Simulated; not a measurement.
Consider the ligand exchange at the Al–S bond: `[F][Al]([F])[S][AlH2]` + H–F → `[F][Al]([F])[F]` + `[AlH2][SH]`.

Gas-phase electronic energies from the program, PBE0-D4/def2-TZVP geometries. CCSD(T)/CBS is the MP2 limit (def2-TZVPP, def2-QZVPP) plus CCSD(T) − MP2 in def2-TZVPP, frozen cores. This one scheme is used for every species. DFT in def2-TZVPP. B3LYP here is the variant with VWN-RPA as its local correlation; programs differ in this. Each species was taken in one conformer, which may not be the lowest. Close contacts that the SMILES don't draw, and that count in the energies: Al···F 1.99 Å in `[F][Al]([F])[S][AlH2]`.

Task: Is it downhill or uphill in electronic energy at CCSD(T)/CBS, and by how much? (Best estimate.)

Result: Computed: Downhill: ΔE = -34.0 kJ/mol.

Task: What do these levels give: PBE-D4, r2SCAN-D4, PBE0-D4, B3LYP-D4, r2SCANh-D4, r2SCAN0-D4, CAM-B3LYP-D4, PBE0, RPA@PBE/def2-TZVPP, HF/def2-SVP, CCSD(T)/def2-TZVPP, HF/CBS(def2)? (Estimate.)

Result: the program gave: PBE-D4 -27.8, r2SCAN-D4 -31.6, PBE0-D4 -25.0, B3LYP-D4 -44.8, r2SCANh-D4 -30.5, r2SCAN0-D4 -29.0, CAM-B3LYP-D4 -46.4, PBE0 -29.7, RPA@PBE/def2-TZVPP -40.7, HF/def2-SVP -46.1, CCSD(T)/def2-TZVPP -37.8, HF/CBS(def2) -65.5 kJ/mol.

Largest T1 diagnostic among the species: 0.013.

From BLYP to BHLYP (50 % exact exchange), in def2-TZVPP and without D4, ΔE moves by +8.8 kJ/mol. Leaving LDA and LC-ωPBE aside and taking each functional with its dispersion term where it has one, the values, not all of them listed here, spread over 24.8 kJ/mol, from BLYP-D4 to HSE06-D4. LDA lies +16.3 kJ/mol from PBE without D4. The D4 term adds +8.8 kJ/mol with B3LYP and +4.7 kJ/mol with PBE0; it sums over pairs of atoms, weighted by their polarisabilities, and B3LYP, whose exchange is more repulsive, gets the larger term.

Wall times of runs on species here (2 to 7 atoms): CCSD(T)/def2-SVP single point (4 runs), 0.15 to 3.8 s each on 2 to 4 threads; B3LYP-D4/def2-TZVPP single point (4 runs), 0.25 to 7.5 s each on 2 to 4 threads; LC-wPBE/def2-TZVPP single point (2 runs), 0.4 to 4.1 s each on 2 to 4 threads; PBE0-D4/def2-TZVP vibrational analysis (3 runs), 1.2 s to 2.5 min each on 2 threads. They ran on AMD EPYC 9R45 or Arm Neoverse V1 (where recorded). Some hosts were shared with other jobs. The program was a development build.
